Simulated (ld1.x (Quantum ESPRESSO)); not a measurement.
**PBE ultrasoft dataset for As, scalar-relativistic all-electron reference.**

As, ultrasoft, made with ld1.x (Quantum ESPRESSO) 7.5 (PBE, scalar-relativistic). Core [Ar] 3d10, reference 4s1.75 4p3.25. Waves: 4s (bound): rcut 1.50, rcutus 1.95 bohr; 4s channel at -0.1 Ry: rcut 1.50, rcutus 1.95 bohr; 4p (bound): rcut 1.60, rcutus 2.10 bohr; 4p channel at 5 Ry: rcut 1.60, rcutus 2.10 bohr. Local part: all-electron potential smoothed inside 2.00 bohr (lloc = -1). Core correction: none. Augmentation charge: built from norm-conserving waves at rcut, not smoothed further.

Calculated quality:

```json
{
  "Configuration tests": "4 of 7 tests not solved or not reliable",
  "Lowest eigenvalue of the overlap operator": "0.37 (s channel)"
}
```

A Bessel basis up to 400 Ry misses an occupied level by 0.03 Ry, so cutoffs and ghosts were not judged.

Generation and tests took about 3.6 s on one core of a shared server CPU.
